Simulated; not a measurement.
Relaxation of [C2H7OSi]− (intended: bonds 6 C–H, 2 C–Si, 1 H–Si, 1 O–Si; positions of C3 and O4 exchanged). Method: PBE0/def2-TZVPD, restricted.

Input:
```yaml
crystal:
  periodic: [false, false, false]
  atoms:
    - { symbol: C, position_ang: [-1.4468, -0.5468, 0.0532] }
    - { symbol: Si, position_ang: [-0.1176, 0.8498, 0.0065] }
    - { symbol: C, position_ang: [-0.2593, 1.9352, 1.0842] }
    - { symbol: O, position_ang: [1.5409, -0.1243, 0.0082] }
    - { symbol: H, position_ang: [-1.0491, -1.5363, -0.1668] }
    - { symbol: H, position_ang: [-1.9004, -0.5943, 1.0428] }
    - { symbol: H, position_ang: [-2.2531, -0.3519, -0.6521] }
    - { symbol: H, position_ang: [-0.1941, 1.3159, -1.4273] }
    - { symbol: H, position_ang: [1.663, -0.6985, 0.9264] }
    - { symbol: H, position_ang: [2.3782, 0.5706, -0.0492] }
    - { symbol: H, position_ang: [1.6383, -0.8193, -0.8261] }
basis:
  gaussian: { orbitals: def2-TZVPD }
hamiltonian:
  xc: pbe0
total_charge: -1
magnetization:
  spin_polarized: false
relax:
  f_tol: 0.004
  max_steps: 150
  escape_saddle: false
```

Output:

```
[...]
mean field: 1.21 GiB planned
mean field -12104.97016651 eV, -444.8494485757 hartree, gradient 2.5e-5 eV, S^2 0.000000; 0 other end points of the search recorded, 0 dependent functions left out
the calculation of the forces begins
reference -12104.97021400 eV, -444.8494503210 hartree; 21, 21 occupied and 199, 199 virtual orbitals, 1185 factors
relax step  43: F+E_penalty+E_count = -12104.97016651 eV  Δ(F+E_penalty+E_count) = -2.491e-4 eV  max|allowed force component| = 3.856e-2 eV/Å  Δτ_max = 0.0071 Å  (35 SCF iters, accepted)
these checks for a lower state are left out or cut short: starts, cluster_reference, orbital_swaps, neighbouring_geometries, increment
integrals: 0.12 GiB planned
1185 factors; their error is unknown
mean field: 1.20 GiB planned
mean field -12104.97030982 eV, -444.8494538421 hartree, gradient 2.6e-5 eV, S^2 0.000000; 0 other end points of the search recorded, 0 dependent functions left out
the calculation of the forces begins
reference -12104.97035733 eV, -444.8494555883 hartree; 21, 21 occupied and 199, 199 virtual orbitals, 1185 factors
relax step  44: F+E_penalty+E_count = -12104.97030982 eV  Δ(F+E_penalty+E_count) = -1.433e-4 eV  max|allowed force component| = 2.059e-2 eV/Å  Δτ_max = 0.0138 Å  (34 SCF iters, accepted)
these checks for a lower state are left out or cut short: starts, cluster_reference, orbital_swaps, neighbouring_geometries, increment
integrals: 0.12 GiB planned
1185 factors; their error is unknown
mean field: 1.21 GiB planned
mean field -12104.97031995 eV, -444.8494542147 hartree, gradient 2.5e-5 eV, S^2 0.000000; 0 other end points of the search recorded, 0 dependent functions left out
the calculation of the forces begins
reference -12104.97036748 eV, -444.8494559612 hartree; 21, 21 occupied and 199, 199 virtual orbitals, 1185 factors
relax step  45: F+E_penalty+E_count = -12104.97031995 eV  Δ(F+E_penalty+E_count) = -1.014e-5 eV  max|allowed force component| = 2.396e-2 eV/Å  Δτ_max = 0.0095 Å  (36 SCF iters, accepted)
these checks for a lower state are left out or cut short: starts, cluster_reference, orbital_swaps, neighbouring_geometries, increment
integrals: 0.12 GiB planned
1185 factors; their error is unknown
mean field: 1.21 GiB planned
mean field evaluation 384: about -12104.9702 eV, gradient 4.1e-1 eV
mean field -12104.97042267 eV, -444.8494579894 hartree, gradient 2.5e-5 eV, S^2 0.000000; 0 other end points of the search recorded, 0 dependent functions left out
the calculation of the forces begins
reference -12104.97047021 eV, -444.8494597367 hartree; 21, 21 occupied and 199, 199 virtual orbitals, 1185 factors
relax step  46: F+E_penalty+E_count = -12104.97042267 eV  Δ(F+E_penalty+E_count) = -1.027e-4 eV  max|allowed force component| = 1.219e-2 eV/Å  Δτ_max = 0.0111 Å  (33 SCF iters, accepted)
these checks for a lower state are left out or cut short: starts, cluster_reference, orbital_swaps, neighbouring_geometries, increment
integrals: 0.12 GiB planned
1185 factors; their error is unknown
mean field: 1.21 GiB planned
mean field -12104.97045496 eV, -444.8494591761 hartree, gradient 2.5e-5 eV, S^2 0.000000; 0 other end points of the search recorded, 0 dependent functions left out
the calculation of the forces begins
reference -12104.97050250 eV, -444.8494609232 hartree; 21, 21 occupied and 199, 199 virtual orbitals, 1185 factors
relax step  47: F+E_penalty+E_count = -12104.97045496 eV  Δ(F+E_penalty+E_count) = -3.229e-5 eV  max|allowed force component| = 7.857e-3 eV/Å  Δτ_max = 0.0113 Å  (34 SCF iters, accepted)
these checks for a lower state are left out or cut short: starts, cluster_reference, orbital_swaps, neighbouring_geometries, increment
integrals: 0.12 GiB planned
1185 factors; their error is unknown
mean field: 1.21 GiB planned
mean field -12104.97046278 eV, -444.8494594634 hartree, gradient 2.5e-5 eV, S^2 0.000000; 0 other end points of the search recorded, 0 dependent functions left out
the calculation of the forces begins
reference -12104.97051031 eV, -444.8494612104 hartree; 21, 21 occupied and 199, 199 virtual orbitals, 1185 factors
relax step  48: F+E_penalty+E_count = -12104.97046278 eV  Δ(F+E_penalty+E_count) = -7.817e-6 eV  max|allowed force component| = 8.882e-3 eV/Å  Δτ_max = 0.0066 Å  (35 SCF iters, accepted)
these checks for a lower state are left out or cut short: starts, cluster_reference, orbital_swaps, neighbouring_geometries, increment
integrals: 0.12 GiB planned
1185 factors; their error is unknown
mean field: 1.21 GiB planned
mean field -12104.97046899 eV, -444.8494596917 hartree, gradient 2.6e-5 eV, S^2 0.000000; 0 other end points of the search recorded, 0 dependent functions left out
the calculation of the forces begins
reference -12104.97051653 eV, -444.8494614387 hartree; 21, 21 occupied and 199, 199 virtual orbitals, 1185 factors
relax step  49: F+E_penalty+E_count = -12104.97046899 eV  Δ(F+E_penalty+E_count) = -6.213e-6 eV  max|allowed force component| = 6.711e-3 eV/Å  Δτ_max = 0.0018 Å  (35 SCF iters, accepted)
these checks for a lower state are left out or cut short: starts, cluster_reference, orbital_swaps, neighbouring_geometries, increment
integrals: 0.12 GiB planned
1185 factors; their error is unknown
mean field: 1.21 GiB planned
mean field evaluation 416: about -12104.9705 eV, gradient 2.6e-5 eV
mean field -12104.97047032 eV, -444.8494597406 hartree, gradient 2.6e-5 eV, S^2 0.000000; 0 other end points of the search recorded, 0 dependent functions left out
the calculation of the forces begins
reference -12104.97051786 eV, -444.8494614876 hartree; 21, 21 occupied and 199, 199 virtual orbitals, 1185 factors
relax step  50: F+E_penalty+E_count = -12104.97047032 eV  Δ(F+E_penalty+E_count) = -1.333e-6 eV  max|allowed force component| = 4.416e-3 eV/Å  Δτ_max = 0.0016 Å  (35 SCF iters, accepted)
these checks for a lower state are left out or cut short: starts, cluster_reference, orbital_swaps, neighbouring_geometries, increment
integrals: 0.12 GiB planned
1185 factors; their error is unknown
mean field: 1.21 GiB planned
mean field -12104.97047161 eV, -444.8494597879 hartree, gradient 2.5e-5 eV, S^2 0.000000; 0 other end points of the search recorded, 0 dependent functions left out
the calculation of the forces begins
reference -12104.97051914 eV, -444.8494615348 hartree; 21, 21 occupied and 199, 199 virtual orbitals, 1185 factors
relax step  51: F+E_penalty+E_count = -12104.97047161 eV  Δ(F+E_penalty+E_count) = -1.285e-6 eV  max|allowed force component| = 4.918e-3 eV/Å  Δτ_max = 0.0025 Å  (35 SCF iters, accepted)
these checks for a lower state are left out or cut short: starts, cluster_reference, orbital_swaps, neighbouring_geometries, increment
integrals: 0.12 GiB planned
1185 factors; their error is unknown
mean field: 1.21 GiB planned
mean field -12104.97047301 eV, -444.8494598395 hartree, gradient 2.6e-5 eV, S^2 0.000000; 0 other end points of the search recorded, 0 dependent functions left out
the calculation of the forces begins
reference -12104.97052055 eV, -444.8494615864 hartree; 21, 21 occupied and 199, 199 virtual orbitals, 1185 factors
relax step  52: F+E_penalty+E_count = -12104.97047301 eV  Δ(F+E_penalty+E_count) = -1.405e-6 eV  max|allowed force component| = 1.754e-3 eV/Å  Δτ_max = 0.0010 Å  (35 SCF iters, accepted)
integrals: 0.12 GiB planned
1185 factors; their error is unknown
mean field: 1.21 GiB planned
mean field evaluation 448: about -12104.9702 eV, gradient 4.1e-1 eV
mean field -12104.97047301 eV, -444.8494598395 hartree, gradient 2.6e-5 eV, S^2 0.000000; 1 other end points of the search recorded, 0 dependent functions left out
the calculation of the forces begins
reference -12104.97052055 eV, -444.8494615864 hartree; 21, 21 occupied and 199, 199 virtual orbitals, 1185 factors
Total energy: -12104.97052055 eV, -444.8494615864 hartree
Atom 0 at    -2.347357    -0.126549    -0.198183 Å, force     0.000452    -0.000090    -0.000245 eV/Å
Atom 1 at    -0.456812     0.137194    -0.338398 Å, force    -0.000205    -0.000291     0.001754 eV/Å
Atom 2 at     0.830599     0.078984     0.773348 Å, force    -0.000071    -0.000193    -0.000691 eV/Å
Atom 3 at     3.579233     0.305573     0.209723 Å, force     0.000394     0.000650     0.000051 eV/Å
Atom 4 at    -2.686387    -0.944180    -0.844460 Å, force    -0.000094    -0.000214    -0.000117 eV/Å
Atom 5 at    -2.614524    -0.372396     0.832868 Å, force    -0.000007    -0.000039     0.000262 eV/Å
Atom 6 at    -2.899542     0.774034    -0.489978 Å, force    -0.000209     0.000296    -0.000039 eV/Å
Atom 7 at    -0.202556     0.464599    -1.781315 Å, force     0.000282     0.000437    -0.001374 eV/Å
Atom 8 at     2.572616     0.282524     0.426776 Å, force    -0.000212    -0.000197     0.000104 eV/Å
Atom 9 at     0.562965    -0.169469     1.810365 Å, force    -0.000041     0.000084     0.000360 eV/Å
Atom 10 at     3.661764    -0.430214    -0.400946 Å, force    -0.000289    -0.000442    -0.000066 eV/Å
Dipole moment:    -1.108563    -0.288806    -0.349057 e Å
```

Vibrations at the relaxed geometry, end of the output:

```
Atom 3 at     3.579233     0.305573     0.209723 Å, force     0.000396     0.000575     0.000040 eV/Å
Atom 4 at    -2.686387    -0.944180    -0.844460 Å, force    -0.000124    -0.000225    -0.000104 eV/Å
Atom 5 at    -2.614524    -0.372396     0.832868 Å, force    -0.000002    -0.000013     0.000268 eV/Å
Atom 6 at    -2.899542     0.774034    -0.489978 Å, force    -0.000216     0.000321    -0.000037 eV/Å
Atom 7 at    -0.202556     0.464599    -1.781315 Å, force     0.000281     0.000414    -0.001360 eV/Å
Atom 8 at     2.572616     0.282524     0.426776 Å, force    -0.000401    -0.000197     0.000153 eV/Å
Atom 9 at     0.562965    -0.169469     1.810365 Å, force    -0.000051     0.000104     0.000332 eV/Å
Atom 10 at     3.661764    -0.430214    -0.400946 Å, force    -0.000185    -0.000351    -0.000113 eV/Å
Dipole moment:    -1.108563    -0.288807    -0.349057 e Å
Vibrations: 52.08 56.34 84.79 117.21 181.46 293.37 297.35 509.04 609.85 624.25 714.63 762.91 763.84 911.82 997.44 1039.32 1224.44 1443.47 1446.45 1672.23 2127.97 2588.08 3013.32 3055.90 3081.89 3116.56 3893.48 cm⁻¹, zero-point energy 2.149854 eV
```

Outcome: it ends as a complex of C2H5Si + H2O (closest contact C3···H9 1.8 Å, total charge -1), SMILES O.[H]/[C-]=[SiH]\C; minimum of the loosely bound pieces. Which piece holds the charge is not read from the run. Distances between the pieces and their soft modes are only loosely converged. Another start of this set ends 92.0 kcal/mol lower at this level (the intended structure, bonds 6 C–H, 2 C–Si, 1 H–Si, 1 O–Si; Cs). Bonds are judged by distance (1.2 times the sum of covalent radii, 1.32 for bridging hydrogen, 1.5 where pieces are held stiffly; atoms across a flat four-ring of two O, N, S or halogen bridges, and doubly bridged s-block atoms, are not joined). Atom labels in these lines count from 1, the log counts from 0.
